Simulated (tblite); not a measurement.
Level: GFN2-xTB in tblite, geometry and Hessian alike; calculated harmonic values, unscaled, isolated species. Errors from tens to a few hundred cm⁻¹ against measured bands are possible. Modes of hydrogen on silicon can be 10 to 20 % off. One conformer each. Open shells enter through the occupations alone, without spin polarisation, and single modes of such species can be off by tens of per cent. Thermal functions are those of the rigid rotor and harmonic oscillator, without mixing of conformers.

Question: Order these by their ideal-gas entropy at 298.15 K and 1 bar, highest first (cal/(mol K)).
A. `C1=CC([O-])=COC1(F)F`
B. `C#CCP(C[SiH3])C(F)(F)F`
C. `C#CCN(CCC)/N=C/C`
D. `F[C]1SC=C[C@H]1F` [radical]

Answer: B (116.8), C (110.1), A (87.2), D (83.5).

| SMILES | atoms | mass (u) | symmetry number | modes under 300 cm⁻¹ | ZPE (kcal/mol) | S translation (cal/(mol K)) | S rotation | S vibration | S spin | S | Cp |
| --- | --- | --- | --- | --- | --- | --- | --- | --- | --- | --- | --- |
| C#CCP(C[SiH3])C(F)(F)F | 18 | 184.01 | 1 | 11 | 69.3 | 41.6 | 30.9 | 44.3 | 0.0 | 116.8 | 49.5 |
| C#CCN(CCC)/N=C/C | 24 | 138.12 | 1 | 11 | 127.5 | 40.7 | 29.9 | 39.5 | 0.0 | 110.1 | 46.4 |
| [O-]C1=COC(F)(F)C=C1 | 12 | 133.01 | 1 | 3 | 43.4 | 40.6 | 28.6 | 18.0 | 0.0 | 87.2 | 31.1 |
| F[C]1SC=C[C@H]1F | 10 | 120.99 | 1 | 3 | 36.5 | 40.3 | 27.8 | 14.0 | 1.4 | 83.5 | 25.3 |

Entropies and Cp are for 298.15 K and 1 bar.

Time and hardware: 3 of the runs behind this (GFN2-xTB harmonic vibrations; inputs of 10 to 24 atoms) took 0.66 to 1.1 s of wall time each, on one thread of Arm Neoverse V1 or Intel Xeon at 2.5 GHz. The hosts were shared with other jobs, which can slow a run.
